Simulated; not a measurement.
The gradient vanishes at this geometry of LaOF.

```xyz
3

La     0.0000     0.0000     0.1216
O      0.0000     0.0000     2.0895
F      0.0000     0.0000    -2.2111
```
Charge 0, spin multiplicity 1.

### Question
Minimum or saddle, according to r2SCAN/def2-TZVP with def2 ECPs, restricted as run?

### Answer
Saddle of order 2, 173i, 173i cm⁻¹. Vibrational wavenumbers (cm⁻¹): 173i, 173i, 412, 749. The lowest imaginary mode moves mainly O2, F3. Stepping along it and relaxing lowers the energy by 22.9 kcal/mol: the bonds are kept, in a shape that is bent, 109° (that point against this one: F–La 2.18 against 2.33 Å; sorted bond angles differing by up to 71°), and the point group is then Cs (minimum). Spin–orbit coupling is left out, which matters for heavy atoms.
